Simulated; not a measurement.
Ideal-gas functions of BH3SSeSi, SMILES `[SeH][SiH]1BS1` at 400 K and 1 bar, from a frequency run at PBE0-D4/def2-TZVP.

Molar mass 152.95 g/mol, point group C1 (symmetry number 1), electronic degeneracy 1, moments of inertia 59.295, 426.581, 441.514 u Å². Harmonic wavenumbers (cm⁻¹, unscaled): 135, 157, 180, 369, 454, 558, 629, 691, 707, 780, 861, 898, 2247, 2437, 2725.

Use S(trans) = R[1.5 ln M + 2.5 ln T − 1.1517]; rotational temperatures θ = 24.2544 K / I; S(rot) = R[ln(√π/σ · √(T³/θAθBθC)) + 1.5]; for each mode x = 1.438777 ν̃/T, S = R[x/(eˣ − 1) − ln(1 − e⁻ˣ)] and H = RT x/(eˣ − 1); 1 cm⁻¹ = 0.0119627 kJ/mol; R = 8.31446 J/(mol·K).

Problem. By hand: the entropy, in J/(mol·K).

Solution. Translation 177.7. Rotation: θ = 0.409, 0.0569, 0.0549 K, giving 119.7. Vibration, mode by mode: 14.40, 13.18, 12.07, 6.55, 5.10, 3.79, 3.10, 2.60, 2.49, 2.02, 1.60, 1.44, 0.02, 0.01, 0.00, in all 68.4. Electronic 0.0. Sum 365.8 J/(mol·K).

Problem. By hand: H − E and G − E in kJ/mol, counted from the electronic energy.

Solution. Zero-point energy ½ × 13828 × 0.0119627 = 82.7; thermal vibration 15.3; translation, rotation and pV give 4 RT = 13.3. H − E = 111.3 kJ/mol, and G − E = 111.3 − 400 × 365.8/1000 = -35.0 kJ/mol.

Vibration gives 19 % of the entropy, 14.4 J/(mol·K) of it from the mode under 150 cm⁻¹: soft modes count most, and the harmonic formula is weakest for them. The sum counts one conformer and one mirror image; others add a mixing term.

Wall times of runs on this molecule (7 atoms): PBE0-D4/def2-TZVP relaxation, 41 s; PBE0-D4/def2-TZVP vibrational analysis, 2.3 min. They ran on 2 threads of Arm Neoverse V2. The hosts were shared, and the program was a development build.
